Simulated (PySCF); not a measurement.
Isomers of C7H10O, one GFN2-xTB conformer each. Single-point energies are computed at PBE0/pcSseg-1 (PySCF, gas phase, no added dispersion term), electronic only.

```
                     SMILES  GFN2-xTB relative energy (kJ/mol)
             CC1=CC(=O)CCC1                                0.0
C[C@]12C[C@H](C1)[C@@H]2C=O                              185.1
     C=C[C@@H]1C=CO[C@@H]1C                              102.1
               COC1=CCCC=C1                               71.9
          C=C(/C=C\C)C(C)=O                              149.2
```

Conformers: `[CH3:1][C:2]1=[CH:3][C:4](=[O:5])[CH2:6][CH2:7][CH2:8]1` with C2–C3–C4–O5 179°, C3–C4–C6–C7 33°, C4–C6–C7–C8 -58°, C6–C7–C8–C2 53°; `[CH3:1][C@:2]12[CH2:3][C@H:4]([CH2:5]1)[C@@H:6]2[CH:7]=[O:8]` with C4–C6–C7–O8 66°; `[CH2:1]=[CH:2][C@@H:3]1[CH:4]=[CH:5][O:6][C@@H:7]1[CH3:8]` with C1–C2–C3–C4 -128°; `[CH3:1][O:2][C:3]1=[CH:4][CH2:5][CH2:6][CH:7]=[CH:8]1` with C1–O2–C3–C4 0°, C3–C4–C5–C6 32°, C4–C5–C6–C7 -44°, C5–C6–C7–C8 31°, O2–C3–C8–C7 166°; `[CH2:1]=[C:2](/[CH:3]=[CH:4]\[CH3:5])[C:6]([CH3:7])=[O:8]` with C1–C2–C3–C4 137°, C1–C2–C6–C7 140°.

**Question.** What does PBE0/pcSseg-1 give for the same structures?

**Answer.** 
```json
{"SMILES": "CC1=CC(=O)CCC1", "PBE0/pcSseg-1 E (Eh)": "-347.53657", "PBE0/pcSseg-1 (kJ/mol)": "0.0", "GFN2-xTB (kJ/mol)": "0.0", "point group": "C1"}
{"SMILES": "COC1=CCCC=C1", "PBE0/pcSseg-1 E (Eh)": "-347.49135", "PBE0/pcSseg-1 (kJ/mol)": "118.7", "GFN2-xTB (kJ/mol)": "71.9", "point group": "C1"}
{"SMILES": "C=C(/C=C\\C)C(C)=O", "PBE0/pcSseg-1 E (Eh)": "-347.48799", "PBE0/pcSseg-1 (kJ/mol)": "127.6", "GFN2-xTB (kJ/mol)": "149.2", "point group": "C1"}
{"SMILES": "C=C[C@@H]1C=CO[C@@H]1C", "PBE0/pcSseg-1 E (Eh)": "-347.48031", "PBE0/pcSseg-1 (kJ/mol)": "147.7", "GFN2-xTB (kJ/mol)": "102.1", "point group": "C1"}
{"SMILES": "C[C@]12C[C@H](C1)[C@@H]2C=O", "PBE0/pcSseg-1 E (Eh)": "-347.45011", "PBE0/pcSseg-1 (kJ/mol)": "227.0", "GFN2-xTB (kJ/mol)": "185.1", "point group": "C1"}
```

Both levels put the same isomer lowest; measured from each level's own lowest isomer, the values differ by up to 46.8 kJ/mol (COC1=CCCC=C1: 71.9 against 118.7). As drawn, the lowest has a C=C bond outside aromatic rings, which the highest lacks; the highest has a four-membered ring and a quaternary carbon, which the lowest lacks. Neighbours about 10 kJ/mol apart or less (COC1=CCCC=C1 and C=C(/C=C\C)C(C)=O) can change places with a better method, another conformer or zero-point energy.

**Question.** Which frontier levels, dipoles and rotational constants go with these structures?

**Answer.** 
| SMILES | HOMO (eV, PBE0/pcSseg-1) | LUMO (eV) | dipole (D) | A, B, C (MHz) |
| --- | --- | --- | --- | --- |
| CC1=CC(=O)CCC1 | -6.91 | -1.26 | 4.38 | 3316, 1781, 1216 |
| COC1=CCCC=C1 | -5.87 | -0.42 | 1.08 | 4569, 1490, 1169 |
| C=C(/C=C\C)C(C)=O | -7.08 | -1.43 | 2.87 | 2602, 1784, 1360 |
| C=C[C@@H]1C=CO[C@@H]1C | -6.20 | 0.11 | 0.88 | 3427, 1794, 1305 |
| C[C@]12C[C@H](C1)[C@@H]2C=O | -7.20 | -0.77 | 3.06 | 3579, 1709, 1429 |

Timing: 5 timed runs behind this (PBE0/pcSseg-1 NMR shielding; inputs of 18 atoms) took 33 to 90 s of wall time each (median 44 s), on one thread of various Arm Neoverse and Intel Xeon processors (where recorded). Some hosts were shared with other jobs, which can slow a run.
